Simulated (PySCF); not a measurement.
**Correlation energy of Th⁷¹⁺ (thorium, charge +71)**

[Ar] 3d1, 2D determinant. Computed with PySCF 2.14 in an even-tempered Gaussian basis (17 s from 23 bohr⁻², ratio 2.5; 13 p from 30 bohr⁻², ratio 2.5; 7 d from 30 bohr⁻², ratio 2.5; 4 f from 100 bohr⁻², ratio 2.7; 3 g from 150 bohr⁻², ratio 2.7), with scalar relativity by spin-free X2C-1e. Frozen: [Ne]; 9 electrons correlated; the 27 highest virtual orbitals of each spin left out.

| level | correlation energy (mhartree) |
| --- | --- |
| CCSD | -531.74 |
| (T) | -1.21 |
| CCSD(T) | -532.95 |

Diagnostics: T1 = 0.00013, D1 = 0.0002, largest double amplitude 0.019.

Question: Is a single reference adequate?

Answer: Yes, within this model without spin-orbit coupling: T1 lies below 0.03 and no double amplitude reaches 0.07.

At this charge the one-electron X2C treatment keeps the bare 1/r₁₂, with no two-electron picture change or Breit term. The effect here is smaller than on the frozen 1s shell; and a scalar Hamiltonian misses the large spin-orbit splitting of the p shells, which matters for ns² → np² pairs.

The PySCF run behind this took 79 s (wall time) on 2 threads of Arm Neoverse V1. The host was shared, so the time is rough. Work shared with other runs, such as the integrals, isn't counted.
